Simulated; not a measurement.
Results of a calculation; reference values are marked as such.
Task: All-electron atom: Md+ in [Rn] 5f13 7s1. Level of theory: scalar-relativistic Kohn-Sham, Slater X-alpha with alpha = 0.667, spin-polarised, spherical densities, finite nucleus; open shells are filled with parallel spins first (spin-orbit coupling, left out, can overturn this in heavy ions); Fermi nuclear charge, rms radius 5.89 fm (estimated from 0.836 A^(1/3) + 0.57 fm) (a radial shooting solver on a logarithmic mesh with Libxc functionals). Some entries of the table are withheld. Estimate them.

| orbital | occ. | eigenvalue (hartree) | r(max) (bohr) | <r^2> (bohr^2) |
|---|---|---|---|---|
| 1s up | 1 | -5369.414 | 0.006782 | 0.0001990 |
| 1s down | 1 | -5369.414 | 0.006782 | 0.0001990 |
| 2s up | 1 | -1042.024 | 0.04157 | 0.002934 |
| 2s down | 1 | -1042.023 | 0.04157 | 0.002934 |
| 2p up | 3 | -834.1016 | 0.03661 | 0.002775 |
| 2p down | 3 | -834.1012 | 0.03661 | 0.002775 |
| 3s up | 1 | -270.7611 | 0.1185 | 0.01885 |
| 3s down | 1 | -270.7558 | 0.1185 | 0.01885 |
| 3p up | 3 | -214.2466 | 0.1237 | 0.02107 |
| 3p down | 3 | -214.2410 | 0.1237 | 0.02107 |
| 3d up | 5 | -172.0376 | 0.1016 | 0.01770 |
| 3d down | 5 | -172.0330 | 0.1016 | 0.01770 |
| 4s up | 1 | -72.60881 | 0.2628 | 0.08532 |
| 4s down | 1 | -72.60475 | 0.2628 | 0.08532 |
| 4p up | 3 | -54.21949 | 0.2856 | 0.1025 |
| 4p down | 3 | -54.21566 | 0.2856 | 0.1025 |
| 4d up | 5 | -38.14870 | 0.2880 | 0.1107 |
| 4d down | 5 | -38.14446 | 0.2880 | 0.1107 |
| 4f up | 7 | -21.98735 | 0.2456 | 0.1041 |
| 4f down | 7 | -21.98161 | 0.2456 | 0.1041 |
| 5s up | 1 | -16.88374 | 0.5329 | 0.3454 |
| 5s down | 1 | -16.86686 | 0.5328 | 0.3452 |
| 5p up | 3 | -10.94555 | 0.5981 | 0.4483 |
| 5p down | 3 | -10.92480 | 0.5979 | 0.4481 |
| 5d up | 5 | -5.41149 | 0.6661 | 0.6047 |
| 5d down | 5 | -5.38797 | 0.6659 | 0.6044 |
| 6s up | 1 | -2.49161 | 1.117 | 1.691 |
| 6s down | 1 | -2.46967 | 1.118 | 1.692 |
| 6p up | 3 | -1.15281 | 1.374 | 2.862 |
| 6p down | 3 | -1.13133 | 1.374 | 2.833 |
| 5f up | 7 | (1) | 0.8054 | (2) |
| 5f down | 6 | (3) | 0.8051 | (4) |
| 7s up | 1 | -0.35238 | (5) | 13.53 |
| 7s down | 0 | -0.29455 | (6) | 13.48 |

Result: 
(1) 5f up eigenvalue (hartree): -0.41761
(2) 5f up <r^2> (bohr^2): 1.496
(3) 5f down eigenvalue (hartree): -0.39302
(4) 5f down <r^2> (bohr^2): 1.474
(5) 7s up r(max) (bohr): 3.009
(6) 7s down r(max) (bohr): 2.938

Cost: the calculation behind this took 0.52 s (wall time) on one thread (processor not recorded).
